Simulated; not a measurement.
Consider the cleavage of the Si–Si bond: `CC(F)[SiH2][SiH3]` + NH₃ → `CC(F)[SiH2]N` + SiH₄.

Computed with an electronic-structure code on PBE0-D4/def2-TZVP structures; ΔE is electronic, products minus reactants. CCSD(T)/CBS is the MP2 limit (def2-TZVPP, def2-QZVPP) plus CCSD(T) − MP2 in def2-TZVPP, frozen cores. This one scheme is used for every species. One conformer a species, not always the lowest.

| species | CCSD(T)/CBS(def2) energy (Eh) |
| --- | --- |
| `CC(F)[SiH2][SiH3]` | -759.45274 |
| NH₃ | -56.50880 |
| `CC(F)[SiH2]N` | -524.51579 |
| SiH₄ | -291.46306 |

Question: Work out ΔE.

Answer: ΔE = (-524.51579) + (-291.46306) − (-759.45274) − (-56.50880) = -0.01731 Eh = -0.47 eV.

Largest T1 diagnostic among the species: 0.012.

In def2-TZVPP, CCSD(T) changes the Hartree–Fock value by +0.21 eV (the triples alone add +0.03 eV) and MP2 changes it by +0.14 eV. From PBE to PBE0 (25 % exact exchange), in def2-TZVPP and without D4, ΔE moves by −0.06 eV.

Wall times of runs on species here: CCSD(T)/def2-TZVPP single point (4 runs), 1 s to 12 min each. They ran on 2 to 4 threads of various AMD EPYC and Arm Neoverse processors (where recorded). Some shared hosts; development build.
